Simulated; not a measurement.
Correlation energies from several functionals, in hartree. Species: Pm28+ [Ar] 3d10 4s2 4p3; No [Rn] 5f14 7s2; Cm+ [Rn] 5f7 7s2; Xe3+ [Kr] 4d10 5s2 5p3; Tl2+ [Xe] 4f14 5d10 6s1. Method: non-relativistic Kohn-Sham, PBE, spin-polarised, spherical densities, point nucleus; computed with a radial shooting solver on a logarithmic mesh with Libxc functionals. Every spin shell is full or empty, so the densities are truly spherical. Functionals are evaluated on that one density, not self-consistently.

| functional | Pm28+ | No | Cm+ | Xe3+ | Tl2+ |
|---|---|---|---|---|---|
| PW92 | -3.8113 | -10.973 | -10.091 | -5.0070 | -8.3462 |
| VWN5 | -3.8261 | -11.016 | -10.130 | -5.0292 | -8.3804 |
| PZ | -3.8123 | -10.987 | -10.095 | -5.0038 | -8.3526 |
| PBE | -1.8333 | -6.6148 | -6.0119 | -2.7869 | -4.9159 |
| PBEsol | -2.1134 | -7.3622 | -6.7100 | -3.1530 | -5.4976 |
| LYP | -1.8094 | -5.6506 | -5.1890 | -2.6258 | -4.3363 |
| PW91 | -2.0588 | -7.0723 | -6.4404 | -3.0163 | -5.2737 |
| OP (B88) | -1.7510 | -5.5653 | -5.0955 | -2.5475 | -4.2585 |
| r2SCAN | -1.8690 | -6.6953 | -6.0941 | -2.8008 | -4.9532 |
| Tao-Mo | -1.7684 | -6.4960 | -5.8963 | -2.6954 | -4.8075 |

Run times: 5 timed runs behind this took 0.12 to 0.25 s of wall time each (median 0.21 s), on one thread (processor not recorded).
